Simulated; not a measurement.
Isolated molecules relaxed with PBE0-D4/def2-TZVP; ΔE leaves out vibrations. CCSD(T)/CBS adds triple-zeta CCSD(T) − MP2 to the extrapolated MP2 energy (def2 sets, frozen cores). DFT in def2-TZVPP. B3LYP here is the variant with VWN-RPA as its local correlation; programs differ in this. For Se outer-core shells are correlated without core-valence functions, which leaves a few kJ/mol of doubt a bond. Scalar relativity is left out up to krypton. Each species was taken in one conformer, which may not be the lowest.

Consider the cleavage of the B–Zn bond: `[BH2][Zn][F]` + `CC[SeH]` → `B[Se]CC` + `[F][ZnH]`.

```
             level  ΔE (kcal/mol)  difference from CCSD(T)/CBS
            PBE-D4          -28.0                         -0.6
         r2SCAN-D4          -28.3                         -0.9
           PBE0-D4          -27.7                         -0.3
          B3LYP-D4          -26.7                          0.7
           ωB97X-V          -26.2                          1.2
           ωB97M-V          -26.5                          0.9
            B2PLYP          -26.9                          0.5
               PBE          -27.2                          0.2
            r2SCAN          -28.1                         -0.7
              PBE0          -27.0                          0.4
             B3LYP          -25.5                          1.9
     HF/def2-TZVPP          -24.5                          2.9
    MP2/def2-TZVPP          -29.2                         -1.8
SCS-MP2/def2-TZVPP          -27.8                         -0.4
   CCSD/def2-TZVPP          -27.0                          0.4
CCSD(T)/def2-TZVPP          -28.0                         -0.6
     HF/def2-QZVPP          -24.3                          3.1
    MP2/def2-QZVPP          -28.8                         -1.4
SCS-MP2/def2-QZVPP          -27.3                          0.1
      HF/CBS(def2)          -24.3                          3.1
     MP2/CBS(def2)          -28.6                         -1.2
    CCSD/CBS(def2)          -26.4                          1.0
       CCSD(T)/CBS          -27.4                            0
```

Largest T1 diagnostic among the species: 0.018.

The D4 term adds −1.3 kcal/mol with B3LYP and −0.7 kcal/mol with PBE0; it sums over pairs of atoms, weighted by their polarisabilities, and B3LYP, whose exchange is more repulsive, gets the larger term. In def2-TZVPP, CCSD(T) changes the Hartree–Fock value by −3.5 kcal/mol (the triples alone add −1.0 kcal/mol) and MP2 by −4.7 kcal/mol.

Wall times of runs on species here (3 to 11 atoms): PBE-D4/def2-TZVPP single point (4 runs), 0.86 to 3.4 s each on 2 to 4 threads; B3LYP-D4/def2-TZVPP single point (4 runs), 1.2 to 6 s each on 2 to 4 threads; B97M-V/def2-TZVPP single point (3 runs), 2.1 to 15 s each on 2 threads; wB97M-V/def2-TZVPP single point (4 runs), 2.7 to 16 s each on 2 to 4 threads; MP2/def2-QZVPP single point (2 runs), 20 to 30 s each on 2 to 4 threads; CCSD(T)/def2-TZVPP single point (2 runs), 1.9 to 2.3 min each on 2 to 4 threads. They ran on AMD EPYC 7R13 or Arm Neoverse V2 (where recorded). Some hosts were shared, and the program was a development build.
